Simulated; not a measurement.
These are the eigenvalues of the occupied orbitals of an atom or ion with whole-number occupations (hartree). All-electron calculation, Dirac Kohn-Sham, PBEsol, spin-unpolarised, spherical densities, finite nucleus; Fermi nuclear charge, rms radius of each element as measured or else 0.836 A^(1/3) + 0.57 fm. Program: a radial shooting solver on a logarithmic mesh with Libxc functionals.

orbital  eigenvalue
1s1/2     -5917.780
2s1/2     -1166.124
2p1/2     -1132.396
2p3/2     -854.2994
3s1/2     -306.5183
3p1/2     -290.4340
3p3/2     -224.2009
3d3/2     -198.9431
3d5/2     -186.7489
4s1/2     -84.15601
4p1/2     -76.49164
4p3/2     -58.11820
4d3/2     -46.08908
4d5/2     -42.93266
4f5/2     -27.08734
4f7/2     -26.18570
5s1/2     -20.31273
5p1/2     -17.02840
5p3/2     -12.04232
5d3/2      -7.24047
5d5/2      -6.51116
6s1/2      -3.16342
6p1/2      -2.10412
6p3/2      -1.23808
5f5/2      -1.06764
5f7/2      -0.94089
7s1/2      -0.23564
6d3/2      -0.15189

Which element is it, and in what charge state? The configuration may be excited. Open shells, if any, fill j = l - 1/2 first.

Answer. Z = 105, dubnium, charge 0: Db in [Rn] 5f13 6d4 7s2. The list shows which subshells hold electrons but not how many an open one holds; the 1s level, -5917.8 hartree, gives Z - s = 108.8 by -(Z - s)^2/2, which with screening and relativity narrows Z to a few neighbours, and the depths of the outer levels then fix element, charge and occupations together.

Run time: the calculation behind this took 0.22 s of wall time on one thread (processor not recorded).
